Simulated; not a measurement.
## Cost against result

Saddle point of CH$_{9}$AlOSi, closed shell (CH₅Al ([CH3][AlH2]) + SiH₄O ([OH][SiH3]) → CH₆Si ([CH3][SiH3]) + AlH₃O ([OH][AlH2]); bonds formed: C2–Si5; dative contacts that become bonds: Al1–O6; bonds broken: Al1–C2, Si5–O6), PBE0-D4/def2-TZVP structure:

```xyz
13
angstrom
Al -0.0606 -1.4980 0.5323
C -1.1958 0.2874 0.2229
H -0.5500 -2.4863 -0.6068
H -0.0565 -1.9104 2.0629
Si 0.6443 1.0582 -0.5560
O 1.3946 -0.5409 0.0679
H -0.3362 1.8788 -1.3472
H 1.1035 1.9436 0.5378
H 1.6886 0.9756 -1.6410
H -1.6335 -0.3718 1.0127
H -1.3572 1.2589 0.6950
H -1.8614 0.2075 -0.6349
H 2.2201 -0.8025 -0.3456
```

Barriers are electronic and count from the start structure reached by relaxing down the imaginary mode.

Program: an electronic-structure code. Basis: as named in each row. Cores are frozen in the correlated methods. B3LYP uses VWN-RPA correlation. Extrapolation: Hartree–Fock as exp(−7.88 √X), correlation as X^−2.97.

Times are rough, for one single point on 4 threads of a shared host (Intel Xeon).

The estimate by CCSD(T) at an estimated basis limit (MP2 extrapolated from triple and quadruple zeta, plus CCSD(T) − MP2 in triple zeta) is 93.2 kJ/mol.

| method | basis | time (s) | barrier (kJ/mol) | method less estimate |
| --- | --- | --- | --- | --- |
| HF | STO-3G | under 1 | 241.6 | 148.4 |
| PBE-D4 | STO-3G | 1 | 136.2 | 43.0 |
| SPW92 | def2-SVP | 1 | 57.1 | -36.1 |
| PBE-D4 | def2-SVP | 2 | 77.3 | -15.9 |
| PBE0-D4 | def2-SVP | 2 | 84.8 | -8.4 |
| B3LYP-D4 | 6-31G | 2 | 112.8 | 19.7 |
| SPW92 | def2-TZVPP | 4 | 56.0 | -37.2 |
| PBE-D4 | def2-TZVPP | 4 | 75.3 | -17.9 |
| BLYP-D4 | def2-TZVPP | 5 | 96.3 | 3.1 |
| B3LYP-D4 | def2-TZVPP | 6 | 100.2 | 7.0 |
| BHLYP-D4 | def2-TZVPP | 6 | 108.9 | 15.7 |
| PBE0-D4 | def2-TZVPP | 7 | 82.0 | -11.2 |
| CAM-B3LYP-D4 | def2-TZVPP | 7 | 102.5 | 9.4 |
| CCSD(T) | def2-SVP | 8 | 109.0 | 15.8 |
| wB97M-V | def2-SVP | 8 | 91.9 | -1.2 |
| RPA on PBE | def2-TZVPP | 8 | 97.0 | 3.8 |
| r2SCAN-D4 | def2-TZVPP | 10 | 82.7 | -10.5 |
| r2SCAN0-D4 | def2-TZVPP | 10 | 86.9 | -6.3 |
| B2PLYP | def2-TZVPP | 11 | 101.6 | 8.4 |
| PBE-QIDH | def2-TZVPP | 11 | 87.7 | -5.5 |
| wB97X-V | def2-TZVPP | 13 | 94.8 | 1.6 |
| wB97M-V | def2-TZVPP | 14 | 89.9 | -3.3 |
| B97M-V | def2-TZVPP | 17 | 89.2 | -4.0 |
| MP2 | def2-QZVPP | 59 | 90.8 | -2.4 |
| CCSD(T) | def2-TZVPP | 160 | 95.6 | 2.4 |

All methods are single points on the PBE0-D4 structures.

T1 diagnostic: at most 0.012.

Ligand swaps between two centres remove the fluorinated layer in thermal atomic layer etching, and scramble precursors in the gas phase.

Labels in which every atom is bracketed show which atoms are joined, not bond orders.
